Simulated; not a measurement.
Cost and result up the ladder for fac-MnBr3(THF)3 (C₁₂H₂₄Br₃MnO₃) (43 atoms). Charge 0, multiplicity 5. Geometry: PBE-D4/def2-SVP.

```xyz
43

Br    2.561   -0.759   -2.234
Br    1.074    2.530   -2.339
Br    3.241    1.086    0.689
C    -1.392    1.756    0.150
C    -1.922    2.918    0.978
C    -0.741    3.895    0.919
C     0.464    2.972    1.058
C     0.492   -0.669    2.210
C     0.962   -1.778    3.149
C     2.254   -2.229    2.457
C     1.857   -2.172    0.986
C    -0.806   -1.827   -1.313
C    -1.749   -2.307   -2.410
C    -1.218   -1.532   -3.621
C    -0.905   -0.168   -3.014
Mn    1.326    0.630   -0.770
O     0.026    1.688    0.488
O     0.895   -1.085    0.884
O    -0.536   -0.435   -1.625
H    -1.837    0.770    0.380
H    -1.478    1.957   -0.938
H    -2.859    3.332    0.558
H    -2.123    2.599    2.023
H    -0.711    4.398   -0.069
H    -0.766    4.671    1.709
H     1.356    3.306    0.499
H     0.748    2.774    2.112
H    -0.607   -0.514    2.210
H     0.994    0.294    2.445
H     1.116   -1.415    4.184
H     0.225   -2.608    3.183
H     3.068   -1.500    2.649
H     2.599   -3.235    2.767
H     2.698   -1.953    0.300
H     1.357   -3.110    0.654
H    -1.219   -1.877   -0.288
H     0.154   -2.386   -1.338
H    -1.719   -3.407   -2.537
H    -2.798   -2.017   -2.186
H    -0.284   -1.999   -3.997
H    -1.936   -1.465   -4.461
H    -0.066    0.367   -3.498
H    -1.792    0.504   -3.005
```

The program on 4 threads of AMD EPYC 7R13 on a shared host and a share (37 GiB) of an NVIDIA H100 80GB HBM3. Times are rough, and most runs start from the orbitals of an earlier one. No level here is sound enough to serve as a yardstick. Binding counts from free atoms at the same level (Br doublet, C triplet, Mn sextet, O triplet, H doublet; other spins of the atoms weren't run), without zero-point energy or a counterpoise term.

LC-ωPBE has ω = 0.4 bohr⁻¹. Single mean-field runs in def2-SVP, def2-TZVP are fitted with def2-universal-jkfit. No other spin state of charge 0 was run. Another isomer (quintet) lies 0.37 eV lower at PBE0-D4/def2-TZVP; other spin states weren't run for this one.

Run but left out: MP2/def2-SVP (⟨S²⟩ 6.85, where a pure state has 6.00).

| level | functions | wall time | binding energy per atom (eV) | remarks |
| --- | --- | --- | --- | --- |
| PBE-D4/def2-SVP | 457 | 7.5 s | 4.25 | – |
| PBE0-D4/def2-SVP | 457 | 10 s | 4.16 | spin-contaminated (⟨S²⟩ 6.28) |
| PBE-D4/def2-TZVP (with forces) | 798 | 12 s | 4.18 | – |
| PBE0-D4/def2-TZVP | 798 | 13 s | 4.10 | spin-contaminated (⟨S²⟩ 6.26) |
| r2SCAN-D4/def2-TZVP | 798 | 14 s | 4.10 | spin-contaminated (⟨S²⟩ 6.18) |
| LC-ωPBE/def2-TZVP | 798 | 22 s | 4.05 | spin-contaminated (⟨S²⟩ 6.22) |
